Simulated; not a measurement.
Values are calculated unless marked as measured or tabulated.
Trend from Tl to U: ionisation energy by Delta-SCF between NIST ground configurations, and size. Level of theory: Dirac Kohn-Sham, BLYP, spin-unpolarised, spherical densities, finite nucleus; open shells fill j = l - 1/2 first; Fermi nuclear charge, rms radius of each element as measured or else 0.836 A^(1/3) + 0.57 fm (a radial shooting solver on a logarithmic mesh with Libxc functionals).

species	configuration	IE (eV)	NIST (eV)	kind	r at 0.001 e/bohr^3 (bohr)
Tl	[Hg] 6p1	5.963	6.108	exp.	4.54
Pb	[Hg] 6p2	7.326	7.417	exp.	4.64
Bi	[Hg] 6p3	6.851	7.286	exp.	4.72
Po	[Hg] 6p4	8.093	8.418	exp.	4.72
At	[Hg] 6p5	9.313	9.318	exp.	4.68
Rn	[Rn]	10.525	10.749	exp.	4.61
Fr	[Rn] 7s1	4.046	4.073	exp.	4.93
Ra	[Rn] 7s2	5.355	5.278	exp.	5.50
Ac	[Rn] 6d1 7s2	5.162	5.380	exp.	5.53
Th	[Rn] 6d2 7s2	6.237	6.307	exp.	5.47
Pa	[Rn] 5f2 6d1 7s2	5.471	5.9	semi-emp.	5.42
U	[Rn] 5f3 6d1 7s2	5.510	6.194	exp.	5.37

Reference values: NIST Atomic Spectra Database (exp. = measured, semi-emp. = semi-empirical, theory = theoretical value adopted there). Spin polarisation and multiplet splitting are left out, so open shells lie too high by an amount that depends on their filling.

Beside tabulated values, note that spin-unpolarised runs miss the spin-polarisation part of the exchange energy of open shells.

Time and hardware: 24 timed runs behind this took 0.17 to 0.2 s of wall time each (median 0.17 s), on one thread (processor not recorded).
